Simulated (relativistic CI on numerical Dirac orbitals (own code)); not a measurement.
**No VII: computed level list**

Computed by Dirac-Coulomb-Breit CI, KLI orbitals optimised for each configuration, QED by a radiative potential, valence Slater integrals scaled by 0.7 (own radial code, finite nucleus).

CI space (outside the closed core [Rn]): 5f¹⁰.

The lowest level is 5f¹⁰ ⁵I8, with 66 % of that term; Hund's rules for 5f¹⁰ give ⁵I with J = 8, in agreement.

```tsv
No.	Configuration	Term	J	E (cm⁻¹)	%	Next component (%)	Landé g
1	5f¹⁰	⁵I	8	0.0	66	29 ³K	1.199
2	5f¹⁰	³G	5	11352.1	46	23 ⁵F	1.191
3	5f¹⁰	³D	2	13405.4	29	25 ³P	1.221
4	5f¹⁰	³H	6	16427.0	44	23 ⁵I	1.158
5	5f¹⁰	⁵I	7	17278.9	83	15 ³K	1.151
6	5f¹⁰	³F	4	20117.9	43	29 ⁵F	1.201
7	5f¹⁰	³F	4	21953.1	32	22 ¹G	1.072
8	5f¹⁰	⁵I	8	25339.4	28	26 ³K	1.096
9	5f¹⁰	⁵F	5	26966.3	32	32 ⁵I	1.106
10	5f¹⁰	⁵S	2	27394.5	32	18 ¹D	1.416
11	5f¹⁰	³G	4	28781.1	33	23 ⁵F	1.070
12	5f¹⁰	⁵G	6	28815.1	54	33 ⁵I	1.218
13	5f¹⁰	⁵F	3	30546.7	55	24 ³D	1.231
14	5f¹⁰	³D	1	31067.4	50	34 ⁵F	0.495
15	5f¹⁰	³L	9	32474.5	82	18 ³M	1.091
16	5f¹⁰	³F	2	32490.6	42	18 ⁵S	1.034
17	5f¹⁰	⁵G	5	33021.3	46	28 ⁵F	1.249
18	5f¹⁰	³K	7	34921.2	38	36 ³I	1.046
19	5f¹⁰	⁵D	4	36468.0	29	21 ⁵I	1.112
20	5f¹⁰	³F	3	36962.4	39	35 ⁵G	1.043
21	5f¹⁰	³M	10	37785.3	89	11 ¹N	1.088
22	5f¹⁰	³K	6	39687.0	32	29 ³H	1.013
23	5f¹⁰	³I	5	41338.7	26	25 ¹H	1.002
24	5f¹⁰	⁵D	3	42048.1	38	33 ³F	1.278
25	5f¹⁰	³P	0	42067.6	62	26 ⁵D	
26	5f¹⁰	³H	6	42342.0	37	33 ⁵I	1.108
27	5f¹⁰	⁵F	2	44678.5	29	26 ³P	1.196
28	5f¹⁰	¹G	4	44685.6	34	33 ³H	0.981
29	5f¹⁰	¹L	8	44804.4	42	30 ³L	1.021
30	5f¹⁰	³I	6	45019.3	35	23 ³H	1.043
31	5f¹⁰	³G	5	46452.1	27	26 ⁵G	1.112
32	5f¹⁰	¹K	7	47442.8	44	28 ³K	1.045
33	5f¹⁰	³P	1	47503.7	57	27 ⁵D	1.271
34	5f¹⁰	³G	3	49173.1	39	28 ³F	0.968
35	5f¹⁰	¹G	4	49317.4	27	19 ⁵I	1.038
36	5f¹⁰	³F	2	49353.0	60	12 ⁵G	0.795
37	5f¹⁰	⁵F	2	49881.5	39	34 ¹D	1.038
38	5f¹⁰	³K	8	50163.1	35	33 ³M	1.023
39	5f¹⁰	¹G	4	52331.8	27	26 ³G	1.049
40	5f¹⁰	³I	7	52380.0	46	29 ³L	1.038
41	5f¹⁰	¹D	2	53653.2	26	22 ⁵S	1.167
42	5f¹⁰	⁵D	1	53797.0	45	31 ³P	1.135
43	5f¹⁰	⁵G	4	53806.9	61	22 ³F	1.172
44	5f¹⁰	³G	3	53830.2	33	22 ³F	1.030
45	5f¹⁰	³H	5	54334.8	54	20 ³G	1.047
```

Energies count from the lowest computed level.

The mean weight of the leading LS term, summed over parents, in these 45 levels is 43 %, and that of the leading jj configuration (from the same eigenvectors) 77 %, so jj coupling describes them better and the LS labels are nominal.

One configuration and one scale for all Slater integrals: terms of lower spin can come out thousands of cm⁻¹ low, and their order can be wrong.

LS names give the leading component of a level, which can be under half, so a name can repeat, a term be missing and a line seem to break the LS rules.

Cost: the calculation behind this took 0.2 s on one thread (processor not recorded).
